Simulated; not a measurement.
A set of 12 reactions (ligand exchange), with CCSD(T)/CBS values in kJ/mol:

```csv
reaction,ΔE
`OB([SiH3])O[SiH3]` + H–F → `OB(F)O[SiH3]` + SiH₄,-159.2
`N=[CH][GaH][OH]` + CH₃OH → `C[O][GaH][OH]` + `C=N`,-80.6
`[BH2][Zn][OH]` + `O[SiH3]` → `[OH][Zn][O][SiH3]` + BH₃,-63.9
`[AlH2][CH2][SiH3]` + `C[O][Mg][OH]` → `C[O][Mg][O][SiH3]` + `[CH3][AlH2]`,-114.1
`CB[CH2][GaH2]` + H–F → `[F][GaH2]` + `CBC`,-71.7
`O[SiH](Cl)Br` + CH₃NH₂ → `CN[SiH](O)Br` + HCl,31.1
`NB(F)[TeH]` + NH₃ → `NB(N)F` + H₂Te,-46.1
`N[Si@H](O)N[Si@@H](N)F` + NH₃ → `N[SiH](N)F` + `N[SiH](N)O`,15.8
`[CH3][GaH][CH2]F` + H₂S → `F[CH2][GaH][SH]` + CH₄,-119.6
`C#C[SiH2][SiH2]C` + `CCO` → `CCO[SiH2]C` + `C#C[SiH3]`,-93.8
`FC[SiH2]CS` + `SS` → `SC[SiH2]SS` + `CF`,-75.8
`[CH3][GaH][SiH3]` + H–F → `[CH3][GaH][F]` + SiH₄,-87.7
```

Calculated with an electronic-structure code (gas phase, PBE0-D4/def2-TZVP geometries, no zero-point term in ΔE). CCSD(T)/CBS is the MP2 limit (def2-TZVPP, def2-QZVPP) plus CCSD(T) − MP2 in def2-TZVPP, frozen cores. This one scheme is used for every species. Functionals use def2-TZVPP. B3LYP here is the variant with VWN-RPA as its local correlation; programs differ in this. def2 core potentials past Kr. For Br, Ga, Mg, Te outer-core shells are correlated without core-valence functions, which leaves a few kJ/mol of doubt a bond. Scalar relativity is left out up to krypton. Each species was taken in one conformer, which may not be the lowest.

Question: Give the mean, mean absolute and largest difference (level minus CCSD(T)/CBS, kJ/mol) for: PBE-D4, r2SCAN-D4, B3LYP-D4, ωB97X-V, ωB97M-V, r2SCAN, PBE0, B3LYP, CCSD(T)/def2-TZVPP, HF/def2-QZVPP, SCS-MP2/def2-QZVPP, HF/CBS(def2), MP2/CBS(def2), CCSD/CBS(def2). (An estimate is asked.)

Answer: The calculation gave: 
| level | mean | mean absolute | largest |
| --- | --- | --- | --- |
| PBE-D4 | 8.5 | 10.3 | 26.9 |
| r2SCAN-D4 | -1.4 | 6.4 | -16.3 |
| B3LYP-D4 | -2.2 | 5.0 | -15.6 |
| ωB97X-V | -2.6 | 5.5 | -19.4 |
| ωB97M-V | -1.6 | 5.9 | -13.6 |
| r2SCAN | -1.9 | 7.0 | -18.0 |
| PBE0 | 3.5 | 7.5 | 18.7 |
| B3LYP | -5.1 | 9.4 | -26.5 |
| CCSD(T)/def2-TZVPP | -1.7 | 2.7 | -5.4 |
| HF/def2-QZVPP | -20.1 | 21.2 | -45.1 |
| SCS-MP2/def2-QZVPP | -6.2 | 6.3 | -14.3 |
| HF/CBS(def2) | -20.3 | 21.3 | -45.1 |
| MP2/CBS(def2) | -1.4 | 3.6 | -8.1 |
| CCSD/CBS(def2) | -2.1 | 2.7 | -5.5 |

The largest T1 diagnostic in the set is 0.017, for `[BH2][Zn][OH]` (customary mark 0.02).

CCSD(T)/CBS is a level of theory with its own doubt, and the functionals carry their triple-zeta basis error, so these figures describe this set and don't rank the functionals.

Wall-clock times of runs on species here (2 to 15 atoms): PBE-D4/def2-TZVPP single point (44 runs), 0.2 to 7 s each on 2 to 4 threads, plus one NVIDIA H100 GPU for 2 of the runs; B97M-V/def2-TZVPP single point (34 runs), 0.45 to 19 s each on 2 to 4 threads; CCSD(T)/def2-QZVPP single point (16 runs), 0.75 s to 6.2 min each on 2 threads, plus one NVIDIA H100 GPU for 3 of the runs; PBE0-D4/def2-TZVP vibrational analysis (34 runs), 1.2 s to 4.2 min each on 2 to 4 threads, plus one NVIDIA H100 GPU for one of the runs. They ran on various AMD EPYC, Arm Neoverse and Intel Xeon processors (where recorded). Some hosts and some GPUs were shared, and the program was a development build.
